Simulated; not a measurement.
# Molecular dynamics of HCl

Input file:

```yaml
crystal:
  lattice:
    - [6.738664, 0.0, 0.0]
    - [0.0, 6.738664, 0.0]
    - [0.0, 0.0, 6.738664]
  atoms:
    - { symbol: Cl, position: [0.07353221, 1.02830981, 1.0525872] }
    - { symbol: H, position: [0.07468652, 0.90530509, 0.89978382] }
    - { symbol: Cl, position: [1.0724935, 0.72131016, 0.6445123] }
    - { symbol: H, position: [0.96316795, 0.86229244, 0.5654165] }
    - { symbol: Cl, position: [0.40087187, 0.37761049, 0.85162522] }
    - { symbol: H, position: [0.2804562, 0.24890914, 0.93541006] }
    - { symbol: Cl, position: [0.42116587, 0.05952661, 0.40707037] }
    - { symbol: H, position: [0.43927164, 0.17479483, 0.56127665] }
    - { symbol: Cl, position: [0.87206203, 0.20908484, 0.60723652] }
    - { symbol: H, position: [0.85542058, 0.31337325, 0.44279663] }
    - { symbol: Cl, position: [0.8516978, 0.52266465, 0.17282421] }
    - { symbol: H, position: [0.80274842, 0.39850737, 0.03221402] }
basis:
  ecutwfc: 420.0
kpoints:
  mp_grid: { grid: [1, 1, 1] }
hamiltonian:
  xc: pbe
  dispersion: d3bj
scf:
  occupations: { method: fermi_dirac, width: 0.02 }
  lower_state_search: "off"
md:
  timestep: 0.5
  n_steps: 300
  ensemble: nvt_langevin
  temperature: 1500.0
  initial_velocities: maxwell_boltzmann
  seed: 305440
  friction: 0.02
```

Command:

```bash
$ dft run input.yaml --threads 1 --pin off --max-ram 3072MiB --backend cpu --events-out ev --progress --plain --runs-dir out
```

It starts from a partly relaxed structure (largest force component 0.26 eV/Å).

Output, in part (step lines):

```
md step     0: t =     0.00 fs  T =  1375.0 K  F+E_penalty+E_count = -6578.57571860 eV  E_kin = 2.132790 eV  (7 SCF iters)
md step     1: t =     0.50 fs  T =  1279.8 K  F+E_penalty+E_count = -6578.56110193 eV  E_kin = 1.985176 eV  (6 SCF iters)
md step     2: t =     1.00 fs  T =  1302.3 K  F+E_penalty+E_count = -6578.51496647 eV  E_kin = 2.020088 eV  (6 SCF iters)
md step     3: t =     1.50 fs  T =  1164.6 K  F+E_penalty+E_count = -6578.45135249 eV  E_kin = 1.806434 eV  (6 SCF iters)
md step     4: t =     2.00 fs  T =  1037.9 K  F+E_penalty+E_count = -6578.39207954 eV  E_kin = 1.609924 eV  (7 SCF iters)
md step     5: t =     2.50 fs  T =  1033.3 K  F+E_penalty+E_count = -6578.35496223 eV  E_kin = 1.602829 eV  (5 SCF iters)
md step     6: t =     3.00 fs  T =  1092.9 K  F+E_penalty+E_count = -6578.34390901 eV  E_kin = 1.695288 eV  (5 SCF iters)
md step     7: t =     3.50 fs  T =  1123.9 K  F+E_penalty+E_count = -6578.36045843 eV  E_kin = 1.743355 eV  (5 SCF iters)
[... lines left out ...]
```

The steps, from the saved trajectory:

```
time (fs)  T (K)  potential energy less start (eV)
      0.0   1375                             0.000
      5.0   1181                             0.144
     10.0    966                             0.488
     15.0   1129                             0.754
     20.0   1303                             0.684
     25.0   1728                             0.743
     30.0   1563                             0.853
     35.0   1405                             1.127
     40.0   1701                             1.165
     45.0   2022                             1.078
     50.0   1955                             1.350
     55.0   1924                             1.163
     60.0   1881                             1.193
     65.0   1900                             1.351
     70.0   1553                             1.349
     75.0   1905                             1.459
     80.0   1486                             1.366
     85.0   1486                             1.402
     90.0   1446                             1.813
     95.0   1514                             1.914
    100.0   1747                             1.937
    105.0   1363                             1.713
    110.0   1216                             1.795
    115.0   1173                             1.991
    120.0   1467                             1.798
    125.0   1523                             1.299
    130.0   1470                             1.035
    135.0   1297                             0.987
    140.0    878                             1.412
    145.0   1100                             1.478
    150.0   1360                             1.391
```

All steps were run. A run of 0.15 ps of so small a system gives no equilibrium averages. Limits of this set-up: coarse k mesh.

Mean squared displacements from the first frame to the last, about the centre of mass: Cl 0.84 Å², H 5.53 Å².

Last frame:

```xyz
12
Lattice="6.7387 0.0000 0.0000 0.0000 6.7387 0.0000 0.0000 0.0000 6.7387" Properties=species:S:1:pos:R:3
Cl 0.602 6.926 7.976
H -0.046 7.958 8.025
Cl 8.323 5.066 3.211
H 9.698 5.182 3.534
Cl 2.556 2.784 5.137
H 3.183 2.211 6.038
Cl 3.635 0.676 1.836
H 2.652 -0.180 1.815
Cl 5.890 0.761 4.267
H 4.951 0.464 3.373
Cl 5.407 3.333 1.073
H 6.575 3.510 1.652
```

Time of the run: 3.8 min on 1 thread of Intel(R) Xeon(R) CPU @ 2.60GHz (Ice Lake), with other jobs on the host, peak memory 0.42 GiB.
